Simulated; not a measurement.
Reactions of `Cl[SiH2][GeH2][Cl]`.

Calculated with an electronic-structure code (gas phase, PBE0-D4/def2-TZVP geometries, no zero-point term in ΔE). CCSD(T)/CBS adds triple-zeta CCSD(T) − MP2 to the extrapolated MP2 energy (def2 sets, frozen cores). This one scheme is used for every species. DFT in def2-TZVPP. B3LYP here is the variant with VWN-RPA as its local correlation; programs differ in this. For Br, Ge outer-core shells are correlated without core-valence functions, which leaves a few kJ/mol of doubt a bond. Scalar relativity is left out up to krypton. One conformer a species, not always the lowest.

```csv
reaction,r2SCAN-D4 (kcal/mol),B3LYP-D4 (kcal/mol),PBE-D4 (kcal/mol)
`Cl[SiH2][GeH2][Cl]` + H₂ → `[SiH3][GeH2][Cl]` + HCl,17.0,16.1,16.1
`Cl[SiH2][GeH2][Cl]` + H₂ → `Cl[SiH2][GeH3]` + HCl,12.2,12.1,11.7
`Cl[SiH2][GeH2][Cl]` → `[Cl][GeH2][Cl]` + `[SiH2]`,69.2,63.2,66.4
`Cl[SiH2][GeH2][Cl]` → `[Cl][GeH]` + `[SiH3]Cl`,32.6,25.8,29.8
`Cl[SiH2][GeH2][Cl]` + H–F → `[F][GeH2][Cl]` + `[SiH3]Cl`,-12.4,-11.9,-8.7
`Cl[SiH2][GeH2][Cl]` + `O[SiH](S)Cl` → `O[SiH](Cl)[S][GeH2][Cl]` + `[SiH3]Cl`,-10.4,-10.7,-9.0
`Cl[SiH2][GeH2][Cl]` + HBr → `[Cl][GeH2][SiH2]Br` + HCl,0.2,0.3,-0.1
`Cl[SiH2][GeH2][Cl]` + `N=C=O` → `O=C=N[SiH2]Cl` + `[Cl][GeH3]`,-18.8,-19.3,-15.1
`Cl[SiH2][GeH2][Cl]` + NH₃ → `[NH2][GeH2][SiH2]Cl` + HCl,19.2,19.2,18.9
`Cl[SiH2][GeH2][Cl]` + NH₃ → `[NH2][GeH2][Cl]` + `[SiH3]Cl`,-0.3,-0.2,2.1
```

Task: Give the CCSD(T)/CBS values in the same order. (An estimate is asked.)

Result: the program gave: 16.1, 11.2, 64.5, 29.7, -10.4, -11.1, -0.5, -19.6, 18.2, -0.9 kcal/mol.

Largest T1 diagnostic: 0.018, for `N=C=O`.

Wall times of runs on species here (2 to 10 atoms): PBE-D4/def2-TZVPP single point (21 runs), 0.1 to 5.5 s each on 2 to 4 threads, plus one NVIDIA H100 GPU for one of the runs; PBE0-D4/def2-TZVP vibrational analysis (19 runs), 0.15 s to 3.4 min each on 2 to 4 threads. They ran on various AMD EPYC and Arm Neoverse processors (where recorded). Some hosts and some GPUs were shared, and the program was a development build.
